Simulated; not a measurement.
All-electron atom: the holmium ion Ho4+ in [Xe] 4f9 (the NIST ground configuration). Calculated with a radial shooting solver on a logarithmic mesh with Libxc functionals: Dirac Kohn-Sham, LDA (Slater exchange, Perdew-Wang correlation), spin-unpolarised, spherical densities, point nucleus; open shells fill j = l - 1/2 first.

Unscreened Slater integrals over Kohn-Sham orbitals (cm^-1). Large and small components are both included.

\begin{tabular}{lr}
integral & value \\ \hline
F0(4f7/2,4f7/2) & 271080 \\
F2(4f7/2,4f7/2) & 129090 \\
F4(4f7/2,4f7/2) & 81024 \\
F6(4f7/2,4f7/2) & 58297 \\
F0(4f7/2,4f5/2) & 272740 \\
F2(4f7/2,4f5/2) & 129920 \\
F4(4f7/2,4f5/2) & 81552 \\
G2(4f7/2,4f5/2) & 129570 \\
G4(4f7/2,4f5/2) & 81345 \\
G6(4f7/2,4f5/2) & 58534 \\
F0(4f7/2,5p3/2) & 166730 \\
F2(4f7/2,5p3/2) & 56116 \\
G2(4f7/2,5p3/2) & 27123 \\
G4(4f7/2,5p3/2) & 21448 \\
F0(4f7/2,5p1/2) & 175220 \\
G4(4f7/2,5p1/2) & 24907 \\
F0(4f5/2,4f5/2) & 274430 \\
F2(4f5/2,4f5/2) & 130770 \\
F4(4f5/2,4f5/2) & 82102 \\
F0(4f5/2,5p3/2) & 167100 \\
F2(4f5/2,5p3/2) & 55672 \\
G2(4f5/2,5p3/2) & 26487 \\
G4(4f5/2,5p3/2) & 21021 \\
F0(4f5/2,5p1/2) & 175640 \\
G2(4f5/2,5p1/2) & 31311 \\
F0(5p3/2,5p3/2) & 138140 \\
F2(5p3/2,5p3/2) & 74833 \\
F0(5p3/2,5p1/2) & 142160 \\
G2(5p3/2,5p1/2) & 76023 \\
F0(5p1/2,5p1/2) & 146710 \\
\end{tabular}

The calculation behind this took 0.16 s (wall time) on one thread (processor not recorded).
